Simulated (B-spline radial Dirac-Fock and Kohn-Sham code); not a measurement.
Calculated with a radial B-spline solver, using Dirac-Fock ΔSCF + Breit + QED. The model has no electron correlation.

Question: An atom or ion in its tabulated ground configuration has these computed binding energies (the last is its least bound level). Which is it?

| level | binding energy (eV) |
| --- | --- |
| 1s | 18147.4 |
| 2s | 2685.3 |
| 2p3/2 | 2371.2 |
| 3d3/2 | 324.7 |
| 3d5/2 | 322.3 |
| 4s | 175.6 |
| 4p | 150.6 |

Answer: Zr⁸⁺: Z = 40 with 32 electrons, [Ar] 3d10 4s2 4p2. The hydrogen-like estimate √(E/Ry) = 36.5 for the K level lies 3.5 below Z; the outermost level, at 150.6 eV, points to the charge.

Question: Identify the element and charge state from the binding energies below (tabulated ground configuration; the least bound level is included).

```tsv
level	binding energy (eV)
1s	117472.0
2s	23639.5
3d3/2	5575.6
4s	3115.2
4p1/2	2949.2
4d5/2	2365.2
4f	2054.1
```

Answer: U⁴³⁺: Z = 92 with 49 electrons, [Kr] 4d10 4f3. The hydrogen-like estimate √(E/Ry) = 92.9 for the K level lies 0.9 above Z (screening lowers it, relativity raises it); the outermost level, at 2054.1 eV, points to the charge.

Question: An atom or ion in its tabulated ground configuration has these computed binding energies (the last is its least bound level). Which is it?

```tsv
level	binding energy (eV)
K	170916.0
L1	38813.9
L2	37824.8
L3	29895.3
M2	13876.6
M3	11862.6
M4,5	11030.7
```

Answer: Sg⁷⁹⁺: Z = 106 with 27 electrons, [Ar] 3d9. The hydrogen-like estimate √(E/Ry) = 112.1 for the K level lies 6.1 above Z (screening lowers it, relativity raises it); the outermost level, at 11030.7 eV, points to the charge.
